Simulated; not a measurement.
The einsteinium ion Es5+, 94 electrons, occupied as [Rn] 5f8.

Calculated with a radial shooting solver on a logarithmic mesh with Libxc functionals: non-relativistic Kohn-Sham, PBE, spin-polarised, spherical densities, point nucleus; open shells are filled with parallel spins first (spin-orbit coupling, left out, can overturn this in heavy ions); relativity is left out, which matters for an element this heavy.

Energy parts (eV):
total: -831138.04
kinetic: 830986.59
electron-nucleus: -1965987.60
Hartree: 317169.73
exchange-correlation: -13306.77

Orbitals (lengths in bohr, moments of r in powers of bohr; r(max) is where P^2 peaks):
[
 {"orbital": "1s up", "occ.": "1", "eigenvalue (eV)": "-117054.2", "<1/r>": "98.44", "<r>": "0.01527", "r(max)": "0.01014", "<r^2>": "0.0003113"},
 {"orbital": "1s down", "occ.": "1", "eigenvalue (eV)": "-117054.2", "<1/r>": "98.44", "<r>": "0.01527", "r(max)": "0.01014", "<r^2>": "0.0003113"},
 {"orbital": "2s up", "occ.": "1", "eigenvalue (eV)": "-20660.62", "<1/r>": "23.42", "<r>": "0.06372", "r(max)": "0.05475", "<r^2>": "0.004753"},
 {"orbital": "2s down", "occ.": "1", "eigenvalue (eV)": "-20660.51", "<1/r>": "23.42", "<r>": "0.06372", "r(max)": "0.05475", "<r^2>": "0.004753"},
 {"orbital": "2p up", "occ.": "3", "eigenvalue (eV)": "-20041.73", "<1/r>": "23.47", "<r>": "0.05368", "r(max)": "0.04233", "<r^2>": "0.003483"},
 {"orbital": "2p down", "occ.": "3", "eigenvalue (eV)": "-20041.67", "<1/r>": "23.47", "<r>": "0.05368", "r(max)": "0.04233", "<r^2>": "0.003483"},
 {"orbital": "3s up", "occ.": "1", "eigenvalue (eV)": "-5381.393", "<1/r>": "9.282", "<r>": "0.1577", "r(max)": "0.1473", "<r^2>": "0.02832"},
 {"orbital": "3s down", "occ.": "1", "eigenvalue (eV)": "-5380.063", "<1/r>": "9.283", "<r>": "0.1577", "r(max)": "0.1473", "<r^2>": "0.02832"},
 {"orbital": "3p up", "occ.": "3", "eigenvalue (eV)": "-5073.677", "<1/r>": "9.252", "<r>": "0.1493", "r(max)": "0.1378", "<r^2>": "0.02573"},
 {"orbital": "3p down", "occ.": "3", "eigenvalue (eV)": "-5072.453", "<1/r>": "9.253", "<r>": "0.1493", "r(max)": "0.1378", "<r^2>": "0.02573"},
 {"orbital": "3d up", "occ.": "5", "eigenvalue (eV)": "-4498.642", "<1/r>": "9.212", "<r>": "0.1290", "r(max)": "0.1070", "<r^2>": "0.01933"},
 {"orbital": "3d down", "occ.": "5", "eigenvalue (eV)": "-4497.739", "<1/r>": "9.213", "<r>": "0.1289", "r(max)": "0.1070", "<r^2>": "0.01933"},
 {"orbital": "4s up", "occ.": "1", "eigenvalue (eV)": "-1456.730", "<1/r>": "4.268", "<r>": "0.3321", "r(max)": "0.3181", "<r^2>": "0.1239"},
 {"orbital": "4s down", "occ.": "1", "eigenvalue (eV)": "-1456.239", "<1/r>": "4.268", "<r>": "0.3321", "r(max)": "0.3181", "<r^2>": "0.1239"},
 {"orbital": "4p up", "occ.": "3", "eigenvalue (eV)": "-1310.914", "<1/r>": "4.196", "<r>": "0.3303", "r(max)": "0.3141", "<r^2>": "0.1234"},
 {"orbital": "4p down", "occ.": "3", "eigenvalue (eV)": "-1310.388", "<1/r>": "4.196", "<r>": "0.3302", "r(max)": "0.3141", "<r^2>": "0.1234"},
 {"orbital": "4d up", "occ.": "5", "eigenvalue (eV)": "-1038.045", "<1/r>": "4.057", "<r>": "0.3238", "r(max)": "0.3005", "<r^2>": "0.1202"},
 {"orbital": "4d down", "occ.": "5", "eigenvalue (eV)": "-1037.410", "<1/r>": "4.057", "<r>": "0.3237", "r(max)": "0.3006", "<r^2>": "0.1201"},
 {"orbital": "4f up", "occ.": "7", "eigenvalue (eV)": "-657.1164", "<1/r>": "3.848", "<r>": "0.3055", "r(max)": "0.2511", "<r^2>": "0.1081"},
 {"orbital": "4f down", "occ.": "7", "eigenvalue (eV)": "-656.1039", "<1/r>": "3.848", "<r>": "0.3054", "r(max)": "0.2513", "<r^2>": "0.1080"},
 {"orbital": "5s up", "occ.": "1", "eigenvalue (eV)": "-370.9627", "<1/r>": "2.032", "<r>": "0.6702", "r(max)": "0.6409", "<r^2>": "0.5010"},
 {"orbital": "5s down", "occ.": "1", "eigenvalue (eV)": "-366.8301", "<1/r>": "2.038", "<r>": "0.6690", "r(max)": "0.6399", "<r^2>": "0.4993"},
 {"orbital": "5p up", "occ.": "3", "eigenvalue (eV)": "-311.5977", "<1/r>": "1.946", "<r>": "0.6933", "r(max)": "0.6563", "<r^2>": "0.5383"},
 {"orbital": "5p down", "occ.": "3", "eigenvalue (eV)": "-307.3446", "<1/r>": "1.951", "<r>": "0.6920", "r(max)": "0.6551", "<r^2>": "0.5365"},
 {"orbital": "5d up", "occ.": "5", "eigenvalue (eV)": "-206.0388", "<1/r>": "1.757", "<r>": "0.7531", "r(max)": "0.6929", "<r^2>": "0.6416"},
 {"orbital": "5d down", "occ.": "5", "eigenvalue (eV)": "-201.5955", "<1/r>": "1.761", "<r>": "0.7522", "r(max)": "0.6912", "<r^2>": "0.6407"},
 {"orbital": "5f up", "occ.": "7", "eigenvalue (eV)": "-79.8054", "<1/r>": "1.357", "<r>": "0.9540", "r(max)": "0.7946", "<r^2>": "1.064"},
 {"orbital": "5f down", "occ.": "1", "eigenvalue (eV)": "-75.5387", "<1/r>": "1.348", "<r>": "0.9649", "r(max)": "0.7933", "<r^2>": "1.094"},
 {"orbital": "6s up", "occ.": "1", "eigenvalue (eV)": "-96.8626", "<1/r>": "0.9075", "<r>": "1.428", "r(max)": "1.331", "<r^2>": "2.263"},
 {"orbital": "6s down", "occ.": "1", "eigenvalue (eV)": "-94.5105", "<1/r>": "0.8929", "<r>": "1.445", "r(max)": "1.343", "<r^2>": "2.318"},
 {"orbital": "6p up", "occ.": "3", "eigenvalue (eV)": "-78.4505", "<1/r>": "0.8273", "<r>": "1.555", "r(max)": "1.430", "<r^2>": "2.691"},
 {"orbital": "6p down", "occ.": "3", "eigenvalue (eV)": "-76.5619", "<1/r>": "0.8121", "<r>": "1.577", "r(max)": "1.446", "<r^2>": "2.767"}
]

The highest occupied level is 5f down at -75.539 eV. For comparison, the ionisation energy in NIST's Atomic Spectra Database is 71 eV (theoretical). In exact Kohn-Sham theory the highest level is minus the ionisation energy, but local and semilocal functionals leave it too shallow, through self-interaction and a potential that decays too fast; potentials with the right tail come closer. Spin moment in Bohr magnetons: 6. Virial ratio -V/T = 2.00018. Summed over all electrons, <r^2> = 44.27 bohr^2, which gives a Langevin (diamagnetic) susceptibility term of -35.1 x 10^-6 cm^3/mol. The density falls to 0.001 e/bohr^3 at r = 3.16 bohr. The spin density at the nucleus is -0.243 e/bohr^3 (1s 0.005, 2s -0.562, 3s -1.207, 4s -0.090, 5s -3.913, 6s 5.524).

Timing: the calculation behind this needed 0.36 s of wall time on one thread (processor not recorded).
